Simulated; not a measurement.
`[AlH2][O][SiH2][SiH3]` + `CO[SiH](O)Cl` → `CO[SiH](Cl)O[SiH3]` + `[AlH2][O][SiH3]`  (cleavage of the Si–Si bond)

Program: an electronic-structure code. Geometries: PBE0-D4/def2-TZVP. ΔE: electronic, gas phase. CBS: MP2 limit from def2 TZ/QZ plus the TZ coupled-cluster correction, frozen cores. Functionals use def2-TZVPP. B3LYP here is the variant with VWN-RPA as its local correlation; programs differ in this. Each species was taken in one conformer, which may not be the lowest.

```json
{"level": "PBE0-D4", "ΔE (kJ/mol)": "-89.8", "difference from CCSD(T)/CBS": "20.1"}
{"level": "B3LYP-D4", "ΔE (kJ/mol)": "-108.7", "difference from CCSD(T)/CBS": "1.2"}
{"level": "ωB97X-V", "ΔE (kJ/mol)": "-106.2", "difference from CCSD(T)/CBS": "3.7"}
{"level": "ωB97M-V", "ΔE (kJ/mol)": "-110.7", "difference from CCSD(T)/CBS": "-0.8"}
{"level": "PBE", "ΔE (kJ/mol)": "-79.0", "difference from CCSD(T)/CBS": "30.9"}
{"level": "r2SCAN", "ΔE (kJ/mol)": "-100.3", "difference from CCSD(T)/CBS": "9.6"}
{"level": "PBE0", "ΔE (kJ/mol)": "-88.9", "difference from CCSD(T)/CBS": "21.0"}
{"level": "B3LYP", "ΔE (kJ/mol)": "-107.4", "difference from CCSD(T)/CBS": "2.5"}
{"level": "MP2/def2-TZVPP", "ΔE (kJ/mol)": "-118.2", "difference from CCSD(T)/CBS": "-8.3"}
{"level": "SCS-MP2/def2-TZVPP", "ΔE (kJ/mol)": "-123.2", "difference from CCSD(T)/CBS": "-13.3"}
{"level": "CCSD/def2-TZVPP", "ΔE (kJ/mol)": "-113.8", "difference from CCSD(T)/CBS": "-3.9"}
{"level": "HF/def2-QZVPP", "ΔE (kJ/mol)": "-139.9", "difference from CCSD(T)/CBS": "-30.0"}
{"level": "MP2/def2-QZVPP", "ΔE (kJ/mol)": "-119.1", "difference from CCSD(T)/CBS": "-9.2"}
{"level": "SCS-MP2/def2-QZVPP", "ΔE (kJ/mol)": "-123.9", "difference from CCSD(T)/CBS": "-14.0"}
{"level": "MP2/CBS(def2)", "ΔE (kJ/mol)": "-118.0", "difference from CCSD(T)/CBS": "-8.1"}
{"level": "CCSD/CBS(def2)", "ΔE (kJ/mol)": "-113.6", "difference from CCSD(T)/CBS": "-3.7"}
{"level": "CCSD(T)/CBS", "ΔE (kJ/mol)": "-109.9", "difference from CCSD(T)/CBS": "0"}
```

Largest T1 diagnostic among the species: 0.013.

In def2-TZVPP, CCSD(T) changes the Hartree–Fock value by +27.0 kJ/mol (the triples alone add +3.7 kJ/mol) and MP2 changes it by +18.8 kJ/mol. From PBE to PBE0 (25 % exact exchange), in def2-TZVPP and without D4, ΔE moves by −9.9 kJ/mol.

CCSD(T)/CBS has its own doubt, a few kJ/mol and more with outer-core shells, so smaller differences from it don't rank the levels.

Wall-clock times of runs on species here (8 to 13 atoms): PBE0-D4/def2-TZVPP single point (4 runs), 0.8 to 11 s each on 2 to 4 threads, plus one NVIDIA H100 GPU for one of the runs; MP2/def2-QZVPP single point (4 runs), 3.5 to 22 s each on 2 to 4 threads, plus one NVIDIA H100 GPU for 2 of the runs; CCSD(T)/def2-TZVPP single point (4 runs), 3.9 s to 1.8 min each on 2 to 4 threads, plus one NVIDIA H100 GPU for 2 of the runs; PBE0-D4/def2-TZVP vibrational analysis (2 runs), 22 s to 2.4 min each on 4 threads. They ran on various AMD EPYC, Arm Neoverse and Intel Xeon processors. The hosts and some GPUs were shared with other jobs. The program was a development build.
